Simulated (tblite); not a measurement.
Species: C₂H₉NOSi₂.
Atom-mapped SMILES: `[CH2:1]1[O:2][CH2:3][SiH2:4][NH:5][SiH2:6]1` (hydrogens: H7, H8 on C1; H9, H10 on C3; H11, H12 on Si4; H13 on N5; H14, H15 on Si6)

Computed geometry: GFN2-xTB, gas phase.

Some entries are withheld. Bonds in one row agree within 0.01 Å.

| coordinate | value |
| --- | --- |
| C1–O2, O2–C3 | ? |
| Si4–N5, N5–Si6 | ? |
| C1–Si6, C3–Si4 | ? |
| C1–H7 and 3 like bonds | 1.096 Å |
| Si4–H11 and 3 like bonds | 1.467 Å |
| N5–H13 | 1.007 Å |
| O2–C1–Si6 | 113.1° |
| C1–O2–C3 | ? |
| C3–Si4–N5 | ? |
| Si4–N5–Si6 | ? |

Fill in the missing values.

- C1–O2, O2–C3 = 1.418 Å, drawn single (sp3 carbon bound to oxygen to cyclic ether oxygen); equal to the sum of covalent radii, 1.42 Å.
- Si4–N5, N5–Si6 = 1.734 Å, drawn single (SiH2 silicon to nitrogen bridging silicon atoms); 0.09 Å below the sum of covalent radii, 1.82 Å.
- C1–Si6, C3–Si4 = 1.909 Å, drawn single (sp3 carbon bound to oxygen to SiH2 silicon); 0.04 Å above the sum of covalent radii, 1.87 Å.
- C1–O2–C3 = 113.7°, at the cyclic ether oxygen, inside a 6-membered ring; the outer atoms are 2.375 Å apart.
- C3–Si4–N5 = 104.3°, at the SiH2 silicon, inside a 6-membered ring; the outer atoms are 2.880 Å apart.
- Si4–N5–Si6 = 125.6°, at the nitrogen bridging silicon atoms, inside a 6-membered ring; the outer atoms are 3.085 Å apart.

Radii are Cordero's, carbon taken as 0.76, 0.73 or 0.69 Å for four, three, and two or fewer neighbours.

Its GFN2-xTB frequencies are all real (lowest 79 cm⁻¹). The numbers are those of one conformer (Si6–C1–O2–C3 73°, C1–O2–C3–Si4 -74°, O2–C3–Si4–N5 43°, C3–Si4–N5–Si6 -23°).

Wall-clock times with 15 atoms in the input: GFN2-xTB harmonic vibrations run, 0.78 s; GFN2-xTB geometry optimisation, 1.2 s. They ran on one thread of Arm Neoverse N1. Each time covers all that its run computed. The hosts were shared with other jobs.
